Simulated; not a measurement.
The numbers below are computed, except where a source is named.
Question: Coherent X-ray form factor from a spherical all-electron density. Level of theory: Dirac Kohn-Sham, PBE, spin-unpolarised, spherical densities, finite nucleus; Fermi nuclear charge, rms radius of each element as measured or else 0.836 A^(1/3) + 0.57 fm (a radial shooting solver on a logarithmic mesh with Libxc functionals).

sin(theta)/lambda (1/angstrom),f0 (electrons)
0.05,89.186
0.1,85.101
0.15,80.539
0.2,76.084
0.25,71.822
0.3,67.821
0.4,60.765
0.5,54.830
0.6,49.712
0.8,41.330
1,34.937
1.25,28.772
1.5,23.909
2,17.443

The species is in the configuration that NIST lists as its ground one. Which atom or ion scatters so?

Answer: Neutral protactinium, [Rn] 5f2 6d1 7s2. Extrapolating in s^2 from the first two rows gives f0(0) = 90.5, near the electron count 91; among species with that count, the fall with angle is slower the higher Z, and the table is that of Z = 91; from so few rows the species is fixed only to a neighbour or two.

Time and hardware: the calculation behind this took 0.26 s of wall time on one thread (processor not recorded).
